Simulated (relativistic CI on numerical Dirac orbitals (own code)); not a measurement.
Calculated at this level of theory: Dirac-Coulomb-Breit CI, orbitals from a KLI potential per configuration, model QED, unscaled Slater integrals (own radial code, finite nucleus).

The strongest absorption lines from the ground level of an ion, among the configurations computed and to levels below about 4580 eV (vacuum wavelength in nm, gf): 0.61908 (1.3), 0.62519 (1.1), 0.62714 (1.6), 0.64369 (0.047), 0.65940 (0.17), 1.7007 (0.96), 1.7163 (0.49), 1.8193 (0.072).

Question: Which ion is it?
A. Rn69+
B. Fm81+
C. Fl97+
D. Fm83+

Answer: D. Fm83+ has 17 electrons and the ground level 3s2 3p5 2P°_3/2; the strongest line goes to 3s2 3p4 3d 2D_5/2. The pattern of lines fixes the number of electrons, and along that sequence the line energies rise steadily with the charge (about as its square where n changes within one kind of shell, about linearly where n is kept but much faster in heavy ions where fine structure, which grows about as Z⁴, sets the gap, and irregularly where shells cross), which fixes Z. Configurations outside the model, such as inner-shell arrays, can give stronger lines. At this charge energies of transitions that change n are usually good to better than 1 %, and those within a shell (Δn = 0) to a few per cent.

LS names give the leading component of a level, which can be under half, so a name can repeat, a term be missing and a line seem to break the LS rules.

Run time: the run behind this took 0.87 s of wall time on one thread of Intel Xeon 6975P-C (Granite Rapids). The host was shared, so the time is rough.
